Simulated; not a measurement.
Start from `[SiH3]C[AsH][SiH3]` and change one atom or group to get `B[AsH]C[SiH3]`.

PBE0-D4/def2-TZVP geometries, multiplicity 1. Each molecule was computed in one conformer, which needn't be the lowest.

Scalar relativity is left out up to krypton.

```tsv
property	`[SiH3]C[AsH][SiH3]`
HOMO–LUMO gap (B3LYP/def2-TZVPP) / eV	6.55
LUMO energy (PBE0/def2-TZVPP) / eV	-0.23
HOMO–LUMO gap (PBE/def2-TZVPP) / eV	5.10
size of the dipole moment (ωB97M-V/def2-TZVPP) / D	0.84
HOMO energy (ωB97M-V/def2-TZVPP) / eV	-9.25
HOMO energy (B3LYP/def2-TZVPP) / eV	-6.97
```

**Question.** Give the same properties after the change, and the shifts. (An estimate is asked.)

**Answer.** The program gave:
```tsv
property	`B[AsH]C[SiH3]`	shift
HOMO–LUMO gap (B3LYP/def2-TZVPP) / eV	4.61	-1.94
LUMO energy (PBE0/def2-TZVPP) / eV	-1.93	-1.70
HOMO–LUMO gap (PBE/def2-TZVPP) / eV	3.11	-1.99
size of the dipole moment (ωB97M-V/def2-TZVPP) / D	0.79	-0.05
HOMO energy (ωB97M-V/def2-TZVPP) / eV	-8.96	0.29
HOMO energy (B3LYP/def2-TZVPP) / eV	-6.72	0.25
```

With PBE0 the HOMO rises by 0.26 eV and the LUMO falls by 1.70 eV, so the gap narrows by about 1.96 eV. PBE moves the HOMO by 0.20 eV and ωB97M-V by 0.29 eV. Dipoles are sizes alone; their direction can turn.

B3LYP here is the variant with VWN-RPA as its local correlation; programs differ in this.

Positive LUMOs are unbound, so they and the gaps depend on the basis.

Wall times of runs on species here (12 to 13 atoms): PBE0-D4/def2-TZVPP single point (2 runs), 3 to 6 s each; wB97M-V/def2-TZVPP single point (2 runs), 12 to 20 s each; PBE0-D4/def2-TZVP relaxation (2 runs), 89 s to 2.7 min each. They ran on 4 threads of Arm Neoverse V1 or Arm Neoverse V2. The hosts were shared, so the times are rough. The program was a development build.
